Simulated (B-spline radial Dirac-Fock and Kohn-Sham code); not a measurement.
**How the binding energies of Er³⁺ add up**

System: Er³⁺, configuration [Xe] 4f11, inside a Watson sphere of charge -3 and radius 1.8 Å (a model of the Madelung potential; inside it an electron's potential energy is raised by 24.0 eV); nuclear rms radius 5.2516 fm (A = 166).

Level of theory: Dirac-Fock energy differences between relaxed states, corrected for Breit and QED terms; a radial B-spline solver. The model has no electron correlation. Energies are counted from the vacuum level.

All terms are in eV, carry their sign (relaxation lowers the binding energy) and add up to the binding energy; ⟨r⟩ is the mean radius of the orbital in the initial state.

```
  subshell  −ε (Koopmans)  relaxation    Breit  self-energy  vacuum polarisation  binding energy  ⟨r⟩ (bohr)
    K (1s)        57840.1      -81.81  -173.34      -109.09                18.92         57494.8       0.020
   L1 (2s)         9849.9      -47.91   -18.63       -15.07                 2.44          9770.7       0.086
L2 (2p1/2)         9359.7      -52.08   -30.91         0.24                 0.05          9277.0       0.072
L3 (2p3/2)         8440.6      -49.63   -19.31        -0.95                -0.10          8370.6       0.079
   M1 (3s)         2269.6      -26.36    -3.24        -3.39                 0.53          2237.2       0.224
M2 (3p1/2)         2054.9      -27.20    -5.59         0.00                 0.01          2022.1       0.214
M3 (3p3/2)         1858.4      -25.98    -3.21        -0.23                -0.03          1828.9       0.228
M4 (3d3/2)         1496.2      -28.30    -2.31         0.26                -0.03          1465.8       0.201
M5 (3d5/2)         1453.7      -27.85    -1.41         0.14                -0.03          1424.6       0.205
   N1 (4s)          482.4      -10.42    -0.65        -0.79                 0.12           470.7       0.508
N2 (4p1/2)          395.0      -10.13    -1.12         0.01                 0.00           383.8       0.518
N3 (4p3/2)          350.3       -9.25    -0.56        -0.04                -0.01           340.5       0.547
N4 (4d3/2)          205.7       -8.63    -0.29         0.06                -0.01           196.9       0.577
N5 (4d5/2)          197.4       -8.33    -0.11         0.04                -0.01           189.0       0.588
 N6,7 (4f)          23.24       -6.09     0.12         0.03                 0.00           17.29       0.751
   O1 (5s)          69.56       -1.26    -0.09        -0.13                 0.02           68.10       1.251
O2 (5p1/2)          42.40       -1.06    -0.13         0.01                 0.00           41.22       1.383
O3 (5p3/2)          36.21       -0.86    -0.05         0.00                 0.00           35.29       1.475
```

For the deepest level, K (1s), the Breit terms make up -0.301 % of the binding energy, QED -0.157 % and orbital relaxation -0.142 %.

Spin-orbit splittings: 2p 906.4 eV, 3p 193.2 eV, 3d 41.22 eV, 4p 43.34 eV, 4d 7.85 eV, 5p 5.93 eV.

Values without a named source are computed, but for edge energies of neutral atoms, which are taken from tables.
